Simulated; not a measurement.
Here is a job for the program.
Input:
```yaml
crystal:
  periodic: [false, false, false]
  atoms:
    - {symbol: N, position_ang: [-0.00088861, 0.00220129, 0.11002386]}
    - {symbol: H, position_ang: [0.01587655, 0.93846578, -0.27548989]}
    - {symbol: H, position_ang: [0.81249024, -0.48875726, -0.24050098]}
    - {symbol: H, position_ang: [-0.82214652, -0.46511757, -0.25417613]}
basis:
  gaussian:
    orbitals: aug-cc-pVTZ
magnetization: {spin_polarized: false}
correlation: {method: mp2}
```

### Question
What number of basis functions does MP2/aug-cc-pVTZ run with an electronic-structure code give?

### Answer
115

### Question
Predict the total energy from MP2/aug-cc-pVTZ.

### Answer
-56.4605 Eh

### Question
Give the MP2 correlation energy at the level MP2/aug-cc-pVTZ.

### Answer
-0.2402 Eh
